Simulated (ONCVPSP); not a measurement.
## How hard is this H (Z = 1) ONCV potential?

ONCVPSP 4.0.1 input, shortened (lines: element, Z, core and valence counts, functional; n l f; lmax; l rc ep ncon nbas qcut; lloc lpopt rc5 dvloc0; l nproj debl; icmod fcfact rcfact), LDA (Perdew-Wang 92), scalar-relativistic:

```
  H 1.00    0    1  -001012      upf
    1    0    1.00
    1
    0    0.85    0.00    4    8    9.70
    1    0.75    0.33    3    7   12.80
    4    5    0.60    2.00
    0    2    2.60
    1    2    3.10
    0    0.00    0.00
```

**Question.** For each optimised wave give the share of its norm inside rc, the residual kinetic energy above qcut (Ha) and the cutoffs (Ha) for errors of 10, 1, 0.1 and 0.01 mHa per electron.

**Answer.**

| wave | norm inside rc | residual KE | 10 mHa | 1 mHa | 0.1 mHa | 0.01 mHa |
| --- | --- | --- | --- | --- | --- | --- |
| 1s | 0.211 | 9.7e-06 | 9.8 | 23.0 | 35.4 | 47.4 |
| s projector 2 | 0.088 | 2.0e-05 | 12.2 | 25.7 | 39.0 | 51.0 |
| p projector 1 | 0.006 | 3.7e-09 | 1.7 | 4.2 | 11.0 | 24.5 |
| p projector 2 | 0.061 | 1.0e-07 | 8.6 | 13.1 | 32.4 | 50.2 |

The occupied waves need 23 Ha and 35 Ha for 1 and 0.1 mHa. Rows with under 1 % of the norm inside rc give no meaningful cutoff.

Cost: the ONCVPSP run behind this needed 1.7 s of wall time on one thread (processor not recorded).
